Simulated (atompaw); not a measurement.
# Logarithmic derivatives: K (Z = 19), PAW (atompaw)

K, PAW, made with atompaw 4.2.0.5 (PBE, scalar-relativistic). Core [Ne], reference 3s2 3p6 3d0 4s0 4p0 (charge +1). Waves: 3s (bound): rc 1.35 bohr; 4s (bound, empty): rc 3.00 bohr; 3p (bound): rc 1.85 bohr; 4p (bound, empty): rc 3.00 bohr; 3d (bound, empty): rc 3.00 bohr; 3d channel at 0.05 Ry: rc 3.00 bohr. Local part: bessel scheme, radius 2.15 bohr. Core correction: smooth core density matched at 2.35 bohr. Augmentation charge: sinc compensation charge, radius 2.40 bohr; PAW radius 3.00 bohr; waves and projectors: custom rrkj gramschmidtortho.

The phase is arctan(r·u′/u) with u = r·R(r), unwrapped; energies in Ry, scanned from -5 to 5 Ry. A pole is an energy at which the radial function vanishes at the test radius. The pseudo phase is shifted by a multiple of π to meet the all-electron one at the reference energy, and phase errors are pseudo minus all-electron; the curves can meet again beyond the range given. Levels narrower than the energy grid can be missing from the lists of poles.

| channel | radius (bohr) | reference energy (Ry) | poles, all-electron | poles, pseudo | unbroken range about the reference energy with phases within 0.05 rad | phase error 1 Ry above the reference energy (rad) |
| --- | --- | --- | --- | --- | --- | --- |
| s | 3.01 | -0.46 | -3.00, 1.86 | -3.00, 1.59 | below 2.0 | -0.019 |
| p | 3.01 | -0.28 | -1.73, 2.61 | -1.73, 2.27 | below 2.6 | -0.043 |
| d | 3.01 | -0.28 | 0.18, 3.70 | 0.18, 4.19 | below 1.4 | +0.001 |

Phases in the s channel:

| E (Ry) | all-electron | pseudo |
| --- | --- | --- |
| -5.00 | 1.402 | 1.400 |
| -4.52 | 1.389 | 1.387 |
| -4.04 | 1.371 | 1.369 |
| -3.56 | 1.339 | 1.337 |
| -3.08 | -0.303 | -0.308 |
| -2.60 | -1.780 | -1.782 |
| -2.12 | -1.834 | -1.836 |
| -1.64 | -1.898 | -1.900 |
| -1.16 | -2.007 | -2.009 |
| -0.68 | -2.264 | -2.265 |
| -0.20 | -3.135 | -3.139 |
| 0.28 | -4.175 | -4.193 |
| 0.76 | -4.492 | -4.513 |
| 1.24 | -4.621 | -4.648 |
| 1.72 | -4.695 | -4.732 |
| 2.20 | -4.749 | -4.808 |
| 2.68 | -4.798 | -4.904 |
| 3.16 | -4.853 | -5.103 |
| 3.64 | -4.929 | -5.967 |
| 4.12 | -5.068 | -7.332 |
| 4.60 | -5.469 | -7.616 |

Run time: the atompaw run behind this took 2.2 s on one thread (processor not recorded).
